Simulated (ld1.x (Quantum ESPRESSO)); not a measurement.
# Configuration tests for nickel (Ni) (PAW)

* Element: Ni
* Generator: ld1.x (Quantum ESPRESSO) 7.5
* Type: PAW
* Functional: PBE
* Relativity: fully relativistic
* Frozen core: [Ar]
* Valence charge: 10
* Reference configuration: 3d8 4s0 4p0 (charge +2)
* Partial waves: 4s (bound, empty): rcut 1.90, rcutus 2.15 bohr; 4s channel at -0.3 Ry: rcut 1.90, rcutus 2.15 bohr; 4p (bound, empty): rcut 1.80, rcutus 2.15 bohr; 4p channel at 1.8 Ry: rcut 1.80, rcutus 2.15 bohr; 3d (bound): rcut 1.15, rcutus 1.55 bohr; 3d channel at 0.1 Ry: rcut 1.15, rcutus 1.55 bohr
* Local potential: all-electron potential smoothed inside 1.20 bohr (lloc = -2)
* Core correction: Bessel-smoothed model core inside 1.35 bohr
* Augmentation charge: GAUSS, radius 1.30 bohr

Open shells are filled in proportion to 2j + 1 (rel_dist='average').

Energies are relative to the spin-unpolarised reference configuration 3d8 4s0 4p0; without spin polarisation the order of configurations can differ from experiment. Not all tests gave a result: 1 of 7 tests not solved or not reliable. Left out of the table: 3d7 4s0 4p0 (solver errors, printed error -678 eV). The frozen-core shift is the all-electron ΔE with the core orbitals held at their reference shape minus the fully relaxed ΔE.

| valence configuration | charge | ΔE all-electron (eV) | error AE − PS (meV) | frozen-core shift (meV) |
| --- | --- | --- | --- | --- |
| 3d8 4s2 4p0 | 0 | -26.674 | -2.0 | +6.8 |
| 3d8 4s1 4p0 | +1 | -17.351 | -0.8 | +2.3 |
| 3d7 4s2 4p0 | +1 | -10.554 | -85 | +173 |
| 3d8 4s0 4p1 | +1 | -11.668 | -0.3 | +0.7 |
| 3d7 4s2 4p1 | 0 | -16.130 | -99 | +177 |
| 3d8 4s0 4p2 | 0 | -17.173 | -0.5 | +1.5 |

Levels in the configuration 3d7 4s2 4p0:

```json
{"level": "3d j=3/2", "all-electron (eV)": "-24.157", "pseudo (eV)": "-24.312"}
{"level": "3d j=5/2", "all-electron (eV)": "-23.893", "pseudo (eV)": "-24.047"}
{"level": "4s j=1/2", "all-electron (eV)": "-14.990", "pseudo (eV)": "-15.034"}
```

The ghost test of this file was not conclusive.

Run time: the calculation behind this took 5.1 s on one thread (processor not recorded).
